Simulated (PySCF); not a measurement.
C2H4N, charge -1, singlet, at a GFN2-xTB geometry (in this run its highest filled SCF level lies above zero, so its values depend strongly on the basis, on diffuse functions most of all), atoms displaced at random by about 0.02 Å a coordinate. Base run: PBE/STO-3G (PySCF).

PySCF was given this input:
```python
from pyscf import gto, scf, dft
from pyscf.geomopt import geometric_solver

mol = gto.M(
    atom='''
C    -0.17219611   -0.44117526    0.86964796
N     0.00149490    0.82860834    0.05049542
C    -0.08963429   -0.43828864   -0.67503109
H     0.90576268    1.26286274    0.04506079
H    -0.98601861   -0.57105540   -1.24848324
H     0.88592336   -0.72210986    1.26706672
H     0.85687132   -0.68268330   -1.22662124
''',
    basis='sto-3g',
    charge=-1,
    verbose=3,
)

def method(m):
    mf = dft.RKS(m)
    mf.xc = 'pbe'
    return mf

conv, mol_eq = geometric_solver.kernel(method(mol), maxsteps=100)
print('optimisation converged:', conv)
print(mol_eq.tostring(format='xyz'))
mf = method(mol_eq)
mf.kernel()
```

Each row names what was changed in the base input (with any setting that the change needs).

```
change                           ΔE vs base (kJ/mol)  optimiser steps  core-seconds (rough)
-------------------------------  -------------------  ---------------  --------------------
base                                            0.00                8                     9
convergence_set = GAU_VERYTIGHT                 0.00               27                    30
trust = 0.02                                    0.00                9                    10
convergence_set = TURBOMOLE                     0.00                9                    10
convergence_set = GAU_LOOSE                     0.00                8                    10
coordsys = cart                                 0.00               15                    20
convergence_set = NWCHEM_LOOSE                  0.00                8                    10
```
